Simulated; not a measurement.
C$_{3}$H$_{6}$NO, charge -1, singlet, geometry from GFN2-xTB (a state made from the parent by changing its charge) (a gas-phase anion, which may not be bound at this level); B3LYP/pcseg-1.

Here is a job for the program.
Input:
```yaml
crystal:
  periodic: [false, false, false]
  atoms:
    - {symbol: C, position_ang: [1.68678221, 0.21314574, 0.65916196]}
    - {symbol: N, position_ang: [0.86604751, 0.17831279, -0.50906483]}
    - {symbol: C, position_ang: [-0.41382193, -0.03249185, -0.40533922]}
    - {symbol: C, position_ang: [-1.05535218, -0.24901180, 1.01067018]}
    - {symbol: O, position_ang: [-1.19631131, -0.07727403, -1.37673486]}
    - {symbol: H, position_ang: [2.71967442, 0.40255005, 0.33823594]}
    - {symbol: H, position_ang: [1.41786124, 1.01337408, 1.37726262]}
    - {symbol: H, position_ang: [1.69410002, -0.73363008, 1.23528212]}
    - {symbol: H, position_ang: [-2.12635481, -0.40896430, 0.89505727]}
    - {symbol: H, position_ang: [-0.88923513, 0.62520468, 1.64312005]}
    - {symbol: H, position_ang: [-0.61353639, -1.11838423, 1.50141710]}
basis:
  gaussian:
    orbitals: pcseg-1.json
    final_grid: {core_spheres: 14, valence_spheres: 28, degree: 59}
hamiltonian:
  xc: b3lyp
total_charge: -1
```
The basis file holds pcseg-1 in the JSON format of the Basis Set Exchange.

It wrote (shortened):

```
Functional definition: B3LYP
1141 factors; their error is unknown
mean field evaluation 1: about -6739.2046 eV, gradient 5.2e1 eV
mean field evaluation 2: about -6734.1290 eV, gradient 7.2e1 eV
mean field evaluation 4: about -6745.0184 eV, gradient 2.9e0 eV
mean field evaluation 8: about -6744.9967 eV, gradient 3.8e-1 eV
mean field evaluation 16: about -6744.9970 eV, gradient 8.1e-5 eV
mean field -6744.99702691 eV, -247.8740688157 hartree, gradient 8.1e-5 eV, S^2 0.000000; 0 other end points of the search recorded, 0 dependent functions left out
reference -6744.99726873 eV, -247.8740777026 hartree; 20, 20 occupied and 80, 80 virtual orbitals, 1141 factors
Total energy: -6744.99726873 eV, -247.8740777026 hartree
```
